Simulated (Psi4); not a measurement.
C$_{4}$H$_{11}$AlClN, singlet, at a GFN2-xTB geometry (such geometries of metal compounds can be far from the true shape), atoms displaced at random by about 0.03 Å a coordinate; PBE/STO-3G, gradient (Psi4).

Input for Psi4:
```
memory 2 GB

molecule {
0 1
Al   -0.80991485    0.28902260   -0.49676228
Cl   -1.93067188   -1.26073546    0.14145618
C    -1.28943275    1.37303140   -2.09335747
H    -0.61102171    1.34840490   -2.82279049
H    -1.38137334    2.42647200   -1.78273758
H    -2.21762799    0.98352244   -2.46677182
N     0.81784283    0.50691035    0.39511785
C     1.68028662    1.56888569   -0.08870566
C     1.30474259   -0.32616812    1.44175658
C     2.46276092   -1.24013232    1.02644123
H     2.65601677    1.19653841   -0.44781729
H     1.96117418    2.30492049    0.73447889
H     1.20326114    2.15022139   -0.85494127
H     1.66339874    0.44017327    2.23147329
H     0.50405738   -0.82500169    1.88620979
H     3.37779004   -0.66385690    0.68480785
H     2.71765633   -1.77790537    1.89530695
H     2.16667732   -1.82391119    0.21443188
symmetry c1
no_reorient
no_com
}

set {
  basis sto-3g
}

gradient('pbe')
print_variables()
```

The log (banner, timings and long lists left out):

```
gradient() will perform analytic gradient computation.

   => Loading Basis Set <=

    Name: STO-3G
    Role: ORBITAL
    Keyword: BASIS

         ---------------------------------------------------------
                                   SCF
               by Justin Turney, Rob Parrish, Andy Simmonett
                          and Daniel G. A. Smith
                              RKS Reference
         ---------------------------------------------------------

  ==> Geometry <==

    Molecular point group: c1
    Full point group: C1

    Geometry (in Angstrom), charge = 0, multiplicity = 1:

       Center              X                  Y                   Z               Mass
    ------------   -----------------  -----------------  -----------------  -----------------
         AL          -0.809914850000     0.289022600000    -0.496762280000    26.981538530000
         CL          -1.930671880000    -1.260735460000     0.141456180000    34.968852682000
         C           -1.289432750000     1.373031400000    -2.093357470000    12.000000000000
         H           -0.611021710000     1.348404900000    -2.822790490000     1.007825032230
         H           -1.381373340000     2.426472000000    -1.782737580000     1.007825032230
         H           -2.217627990000     0.983522440000    -2.466771820000     1.007825032230
         N            0.817842830000     0.506910350000     0.395117850000    14.003074004430
         C            1.680286620000     1.568885690000    -0.088705660000    12.000000000000
         C            1.304742590000    -0.326168120000     1.441756580000    12.000000000000
         C            2.462760920000    -1.240132320000     1.026441230000    12.000000000000
         H            2.656016770000     1.196538410000    -0.447817290000     1.007825032230
         H            1.961174180000     2.304920490000     0.734478890000     1.007825032230
         H            1.203261140000     2.150221390000    -0.854941270000     1.007825032230
         H            1.663398740000     0.440173270000     2.231473290000     1.007825032230
         H            0.504057380000    -0.825001690000     1.886209790000     1.007825032230
         H            3.377790040000    -0.663856900000     0.684807850000     1.007825032230
         H            2.717656330000    -1.777905370000     1.895306950000     1.007825032230
         H            2.166677320000    -1.823911190000     0.214431880000     1.007825032230

  Running in c1 symmetry.

  Rotational constants: A =      0.06859  B =      0.04002  C =      0.02718 [cm^-1]
  Rotational constants: A =   2056.15362  B =   1199.85472  C =    814.68669 [MHz]
  Nuclear repulsion =  435.493031552764421

  Charge       = 0
  Multiplicity = 1
  Electrons    = 72
  Nalpha       = 36
  Nbeta        = 36

  ==> Algorithm <==

  SCF Algorithm Type is DF.
  DIIS enabled.
  MOM disabled.
  Fractional occupation disabled.
  Guess Type is SAD.
  Energy threshold   = 1.00e-08
  Density threshold  = 1.00e-08
  Integral threshold = 1.00e-12

  ==> Primary Basis <==

  Basis Set: STO-3G
    Blend: STO-3G
    Number of shells: 36
    Number of basis functions: 54
    Number of Cartesian functions: 54
    Spherical Harmonics?: true
    Max angular momentum: 1

  ==> DFT Potential <==

   => LibXC <=

    Version 7.1.2
    S. Lehtola, C. Steigemann, M. J. T. Oliveira, and M. A. L. Marques,  SoftwareX 7, 1–5 (2018) (10.1016/j.softx.2017.11.002)

   => Composite Functional: PBE <=

    PBE GGA Exchange-Correlation Functional

    J.P. Perdew et. al., Phys. Rev. Lett., 77(18), 3865-3868, 1996

    Deriv               =              1
    GGA                 =           TRUE
    Meta                =          FALSE

    Exchange Hybrid     =          FALSE
    MP2 Hybrid          =          FALSE

   => Exchange Functionals <=

    1.0000     XC_GGA_X_PBE

   => Correlation Functionals <=

    1.0000     XC_GGA_C_PBE

   => LibXC Density Thresholds  <==

    XC_GGA_C_PBE:  1.00E-12
    XC_GGA_X_PBE:  1.00E-15

   => Molecular Quadrature <=

    Radial Scheme          =       TREUTLER
    Pruning Scheme         =           NONE
    Nuclear Scheme         =       TREUTLER

    Blocking Scheme        =         OCTREE
    BS radius alpha        =              1
    Pruning alpha          =              1
    Radial Points          =             75
    Spherical Points       =            302
    Total Points           =         376930
    Total Blocks           =           2793
    Max Points             =            256
    Max Functions          =             49
    Weights Tolerance      =       1.00E-15

   => Loading Basis Set <=

    Name: (STO-3G AUX)
    Role: JKFIT
    Keyword: DF_BASIS_SCF

  ==> Integral Setup <==

  SCF_SUBTYPE=INCORE selected. In-core MEM_DF algorithm will be used.
  Using in-core AOs.

  ==> MemDFJK: Density-Fitted J/K Matrices <==

    J tasked:                   Yes
    K tasked:                    No
    wK tasked:                   No
    Algorithm:                 Core
    Schwarz Cutoff:           1E-12
    Mask sparsity (%):       3.6351
    Fitting Condition:        1E-10

   => Auxiliary Basis Set <=

  Basis Set: (STO-3G AUX)
    Blend: DEF2-UNIVERSAL-JKFIT
    Number of shells: 267
    Number of basis functions: 831
    Number of Cartesian functions: 979
    Spherical Harmonics?: true
    Max angular momentum: 4

  Minimum eigenvalue in the overlap matrix is 2.0169344514E-01.
  Reciprocal condition number of the overlap matrix is 8.0179488046E-02.
    Using symmetric orthogonalization.

  ==> Pre-Iterations <==

  SCF Guess: Superposition of Atomic Densities via on-the-fly atomic UHF (no occupation information).

   -------------------------
    Irrep   Nso     Nmo
   -------------------------
     A         54      54
   -------------------------
    Total      54      54
   -------------------------

  ==> Iterations <==

                           Total Energy        Delta E     RMS |[F,P]|

[...]
  @DF-RKS Final Energy:  -905.34872796417130
    Total Energy =                       -905.3487279641713030
[...]
                          Rob Parrish, Justin Turney,
                       Andy Simmonett, and Alex Sokolov
         ------------------------------------------------------------

  ==> Geometry <==

    Molecular point group: c1
    Full point group: C1

    Geometry (in Angstrom), charge = 0, multiplicity = 1:

       Center              X                  Y                   Z               Mass
    ------------   -----------------  -----------------  -----------------  -----------------
         AL          -0.809914850000     0.289022600000    -0.496762280000    26.981538530000
         CL          -1.930671880000    -1.260735460000     0.141456180000    34.968852682000
         C           -1.289432750000     1.373031400000    -2.093357470000    12.000000000000
         H           -0.611021710000     1.348404900000    -2.822790490000     1.007825032230
         H           -1.381373340000     2.426472000000    -1.782737580000     1.007825032230
         H           -2.217627990000     0.983522440000    -2.466771820000     1.007825032230
         N            0.817842830000     0.506910350000     0.395117850000    14.003074004430
         C            1.680286620000     1.568885690000    -0.088705660000    12.000000000000
         C            1.304742590000    -0.326168120000     1.441756580000    12.000000000000
         C            2.462760920000    -1.240132320000     1.026441230000    12.000000000000
         H            2.656016770000     1.196538410000    -0.447817290000     1.007825032230
         H            1.961174180000     2.304920490000     0.734478890000     1.007825032230
         H            1.203261140000     2.150221390000    -0.854941270000     1.007825032230
         H            1.663398740000     0.440173270000     2.231473290000     1.007825032230
         H            0.504057380000    -0.825001690000     1.886209790000     1.007825032230
         H            3.377790040000    -0.663856900000     0.684807850000     1.007825032230
         H            2.717656330000    -1.777905370000     1.895306950000     1.007825032230
         H            2.166677320000    -1.823911190000     0.214431880000     1.007825032230

  Nuclear repulsion =  435.493031552764421

  ==> Basis Set <==

  Basis Set: STO-3G
    Blend: STO-3G
    Number of shells: 36
    Number of basis functions: 54
    Number of Cartesian functions: 54
    Spherical Harmonics?: true
    Max angular momentum: 1

  ==> DFJKGrad: Density-Fitted SCF Gradients <==

    Gradient:                    1
    J tasked:                  Yes
    K tasked:                   No
    wK tasked:                  No
    Integrals threads:           1
    Schwarz Cutoff:          1E-12
    Fitting Condition:       1E-10

   => Auxiliary Basis Set <=

  Basis Set: (STO-3G AUX)
    Blend: DEF2-UNIVERSAL-JKFIT
    Number of shells: 267
    Number of basis functions: 831
    Number of Cartesian functions: 979
    Spherical Harmonics?: true
    Max angular momentum: 4

  ==> DFT Potential <==

   => LibXC <=

    Version 7.1.2
    S. Lehtola, C. Steigemann, M. J. T. Oliveira, and M. A. L. Marques,  SoftwareX 7, 1–5 (2018) (10.1016/j.softx.2017.11.002)

   => Composite Functional: PBE <=

    PBE GGA Exchange-Correlation Functional

    J.P. Perdew et. al., Phys. Rev. Lett., 77(18), 3865-3868, 1996

    Deriv               =              1
    GGA                 =           TRUE
    Meta                =          FALSE

    Exchange Hybrid     =          FALSE
    MP2 Hybrid          =          FALSE

   => Exchange Functionals <=

    1.0000     XC_GGA_X_PBE

   => Correlation Functionals <=

    1.0000     XC_GGA_C_PBE

   => LibXC Density Thresholds  <==

    XC_GGA_C_PBE:  1.00E-12
    XC_GGA_X_PBE:  1.00E-15

   => Molecular Quadrature <=

    Radial Scheme          =       TREUTLER
    Pruning Scheme         =           NONE
    Nuclear Scheme         =       TREUTLER

    Blocking Scheme        =         OCTREE
    BS radius alpha        =              1
    Pruning alpha          =              1
    Radial Points          =             75
    Spherical Points       =            302
    Total Points           =         376930
    Total Blocks           =           2793
    Max Points             =            256
    Max Functions          =             49
    Weights Tolerance      =       1.00E-15

  -Total Gradient:
     Atom            X                  Y                   Z
    ------   -----------------  -----------------  -----------------
       1       -0.065664415640    -0.042494829784     0.010823448380
       2        0.020772109135     0.026680086815    -0.012679201290
       3        0.043330845051     0.004924493245    -0.111262899234
       4       -0.074619511450     0.007602960741     0.075936770125
       5        0.008050147185     0.000553450109     0.002192064165
       6        0.021501023875    -0.000083761530     0.008915161952
       7        0.099983750527    -0.005412634038     0.074888660015
       8       -0.032424930912    -0.013206414657    -0.039029481036
       9       -0.060377906184    -0.069297169213    -0.026692552871
      10       -0.030649021863    -0.054343601301    -0.004521662564
      11       -0.006761138596     0.002417406959     0.009396869887
      12        0.004912728202     0.007810027351     0.006617599108
      13        0.012237767982    -0.011583026360     0.023546576998
      14       -0.001646525987     0.026653497852     0.005264425091
      15        0.043855001250     0.039324029028    -0.022021282246
      16        0.018716126097     0.006124569513    -0.009521338090
      17       -0.015992567673     0.034253151852    -0.028574110527
      18        0.014685201684     0.040258115347     0.036584202550

  Variable Map:
  ----------------------------------------------------------------------------
[...]
  Array Variable Map:
  ----------------------------------------------------------------------------
[...]
[...]
```
